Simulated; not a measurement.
Reaction (cleavage of the B–Si bond): `COB(N)[SiH3]` + H₂S → `COB(N)S` + SiH₄

Program: an electronic-structure code. Geometries: PBE0-D4/def2-TZVP. ΔE: electronic, gas phase. CCSD(T)/CBS is the MP2 limit (def2-TZVPP, def2-QZVPP) plus CCSD(T) − MP2 in def2-TZVPP, frozen cores. This one scheme is used for every species. Functionals use def2-TZVPP. Each species was taken in one conformer, which may not be the lowest.

```csv
level,ΔE (kJ/mol)
PBE0-D4,-69.1
PBE0,-69.4
CCSD/def2-TZVPP,-72.7
MP2/def2-QZVPP,-80.9
```

(1) What does CCSD(T)/CBS give? (Best estimate.)

Largest T1 diagnostic among the species: 0.013.

Answers

(1) The calculation gave: -72.8 kJ/mol. The listed levels differ from it by 3.7, 3.4, 0.1, -8.1 kJ/mol.

From PBE to PBE0 (25 % exact exchange), in def2-TZVPP and without D4, ΔE moves by −4.6 kJ/mol.

CCSD(T)/CBS has its own doubt, a few kJ/mol and more with outer-core shells, so smaller differences from it don't rank the levels.

Wall-clock times of runs on species here: CCSD(T)/def2-TZVPP single point (4 runs), 0.3 s to 2.5 min each. They ran on 2 to 4 threads of Arm Neoverse V1 or Intel Xeon 6975P-C (where recorded). Some shared hosts; development build.
